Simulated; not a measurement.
Candidate structures and what became of them. OZr2. Multiplicity 1 throughout.

The numbers are results of PBE/def2-TZVP with def2 ECPs, restricted, not measurements.

|  | start | first stationary point | final structure | point group | ΔE (kcal/mol) |
|---|---|---|---|---|---|
| A | zigzag chain, atoms in the order O-Zr-Zr | minimum | planar, 3 bonds (1 O with 2 neighbours, 2 Zr with 2 neighbours) | C2v | 0.0 |
| B | linear chain, atoms in the order Zr-O-Zr | saddle of order 2 (D∞h; mode on O; against the end: Zr–Zr 3.79 against 2.42 Å; O–Zr 1.89 against 1.97 Å; sorted bond angles differing by up to 105°) | planar, 3 bonds (1 O with 2 neighbours, 2 Zr with 2 neighbours) | C2v | 0.0 |
| C | linear chain, atoms in the order Zr-Zr-O | saddle of order 2 (C∞v; mode on O) | planar, 3 bonds (1 O with 2 neighbours, 2 Zr with 2 neighbours) | C2v | 0.0 |
| D | planar ring, atoms in the order O-Zr-Zr | minimum | network as at the start; planar, 3 bonds (1 O with 2 neighbours, 2 Zr with 2 neighbours) | C2v | 0.0 |
| E | zigzag chain, atoms in the order Zr-Zr-O | minimum | planar, 3 bonds (1 O with 2 neighbours, 2 Zr with 2 neighbours) | C2v | 0.0 |
| F | planar ring, atoms in the order Zr-O-Zr | minimum | network as at the start; planar, 3 bonds (1 O with 2 neighbours, 2 Zr with 2 neighbours) | C2v | 0.0 |

A symmetric start tends to keep its symmetry and may stop on a saddle point; such points were followed down their imaginary modes. ΔE is the electronic energy of the final structure above the lowest one found. Bonds are judged by distance (1.2 times the sum of covalent radii, 1.32 for bridging hydrogen, 1.5 where pieces are held stiffly; atoms across a flat four-ring of two O, N, S or halogen bridges, and doubly bridged s-block atoms, are not joined). A few starts can't show that the lowest structure is among them.
Spin–orbit coupling is left out, which matters for heavy atoms. The multiplicity was held at 1; other spin states were not compared, and one may lie lower.
